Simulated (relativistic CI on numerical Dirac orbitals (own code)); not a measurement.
# One change at a time: Rg⁶⁶⁺

Base calculation: Dirac-Coulomb-Breit CI, separate exchange-only KLI orbitals for each configuration, QED by a radiative potential, unscaled Slater integrals.

CI space (outside the closed core [Ar] 3d10): 4s2 4p6 4d9, 4s2 4p6 4d8 4f, 4s2 4p5 4d10, 4s2 4p5 4d9 4f, 4s 4p6 4d10, 4s 4p6 4d9 4f, 4s2 4p6 4d8 5s, 4s2 4p6 4d7 4f 5s, 4s2 4p6 4d8 5p, 4s2 4p6 4d8 5d, 4s2 4p5 4d9 5s, 4s2 4p6 4d7 5s2, 4s2 4p6 4d6 4f 5s2, 4s2 4p5 4d7 4f 5s2, 4s 4p6 4d7 4f 5s2. Double excitations out of closed p, d and f shells are left out; levels of such configurations are missing from the list, as are those of other unlisted configurations, and high levels can miss mixing partners.

The lowest level and the first level of each name with at least 55 % of one term (blank where a level has no safe partner in the second run):

| Level | Base (eV) | Shift (eV) |
| --- | --- | --- |
| 4s2 4p6 4d9 2D_5/2 | 0.000 | 0.000 |
| 4s2 4p6 4d9 2D_3/2 | 144.833 | +0.002 |
| 4s2 4p6 4d8 4f 4I°_15/2 | 418.924 | -0.361 |
| 4s2 4p6 4d8 4f 4H°_13/2 | 423.256 | -0.360 |
| 4s2 4p5 4d10 2P°_3/2 | 485.574 | -0.379 |
| 4s2 4p6 4d8 4f 4F°_3/2 | 511.487 | -0.366 |
| 4s2 4p6 4d8 4f 4I°_11/2 | 519.474 | -0.366 |
| 4s2 4p6 4d8 4f 2K°_13/2 | 523.498 | -0.366 |
| 4s2 4p6 4d8 4f 2I°_11/2 | 539.000 | -0.360 |
| 4s2 4p6 4d8 4f 4I°_13/2 | 563.620 | -0.375 |
| 4s2 4p6 4d8 4f 2K°_15/2 | 568.024 | -0.375 |

At this charge energies of transitions that change n are usually good to better than 1 %, and those within a shell (Δn = 0) to a few per cent.

**Question.** One thing was changed in a second run, which moved the levels as shown. Which?
A. valence Slater integrals scaled by 0.9
B. QED terms removed
C. configuration mixing switched off
D. one mean potential for all configurations
E. Breit term removed

**Answer.** D. One mean potential for all configurations. One potential for all configurations removes the relaxation of the orbitals, which moves whole configurations and changes the integrals a little.

LS names give the leading component of a level, which can be under half, so a name can repeat, a term be missing and a line seem to break the LS rules.

Cost: of two timed runs behind this, the shorter took 1 s of wall time and the longer 1.4 s, on one thread of Intel Xeon 6975P-C (Granite Rapids). The hosts were shared with other jobs.
